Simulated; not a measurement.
Total energies of (Cl2Ga-mu-NMe2)2 (C₄H₁₂Cl₄Ga₂N₂) from the program at PBE0-D4/def2-TZVP, gas phase (1 Eh = 27.2114 eV = 2625.5 kJ/mol). The reference geometry is relaxed at r2SCAN-D4/def2-SVP.

```tsv
state	geometry	energy (Eh)
charge 0 singlet	reference	-5958.75017
charge 1 doublet	reference	-5958.38801
charge 1 doublet	relaxed at r2SCAN-D4/def2-SVP	-5958.41149
charge -1 doublet	reference	-5958.72811
free Ga atom (doublet)	–	-1924.55212
free Cl atom (doublet)	–	-459.99739
free N atom (quartet)	–	-54.54382
free C atom (triplet)	–	-37.80537
free H atom (doublet)	–	-0.50104
```

Single mean-field runs in def2-TZVP are fitted with def2-universal-jkfit.

Work out the vertical ionisation energy to the doublet.

E(charge 1 doublet) − E(charge 0 singlet) = -5958.38801 − (-5958.75017) = 0.36216 Eh = 9.85 eV. For comparison, −ε of the highest occupied level is 8.40 eV at this level, 1.45 eV less.

Work out the vertical electron affinity, to the doublet.

E(charge 0 singlet) − E(charge -1 doublet) = -5958.75017 − (-5958.72811) = -0.02206 Eh = -0.60 eV; negative, so the extra electron isn't bound. The basis lacks diffuse functions, which makes affinities too small.

Give the fundamental gap IE − EA, the Mulliken electronegativity (IE + EA)/2 and the hardness (IE − EA)/2.

From the values in Eh: IE − EA = 0.36216 − (-0.02206) = 0.38422 Eh = 10.46 eV; (IE + EA)/2 = 4.63 eV; (IE − EA)/2 = 5.23 eV. The HOMO–LUMO gap of the same run is 7.72 eV, 2.74 eV smaller than the fundamental gap.

How much does the charge 1 doublet relax, and what is the adiabatic ionisation energy?

Relaxation: -5958.38801 − (-5958.41149) = 0.02348 Eh = 0.64 eV. Adiabatic ionisation energy: 0.33868 Eh = 9.22 eV, without zero-point energy. 

What is the binding energy per atom against free atoms?

Atoms: 2 × (-1924.55212) + 4 × (-459.99739) + 2 × (-54.54382) + 4 × (-37.80537) + 12 × (-0.50104) = -5955.41540 Eh. Binding: -5955.41540 − (-5958.75017) = 3.33477 Eh = 90.74 eV, or 3.78 eV for each of 24 atoms (no zero-point energy, no counterpoise term).

At PBE0-D4/def2-TZVP the highest occupied level of the charge -1 doublet lies above zero (up to 1.96 eV). By energy differences it is unbound by 0.60 eV (vertical, against the charge 0 singlet, at PBE0-D4/def2-TZVP) and held by the finite basis.

Run times: 4 timed runs behind this (PBE0-D4/def2-TZVP single point; inputs of 24 atoms) needed 12 to 13 s of wall time each, on one NVIDIA H100 GPU, with 2 threads of AMD EPYC 7R13. Launch command: `dft run in.yaml --threads 2 --pin off --events-out ev --progress --plain --max-ram 32768MiB --backend cuda --devices 0, --max-vram 18GiB`. The hosts and some GPUs were shared with other jobs. The program was a development build.
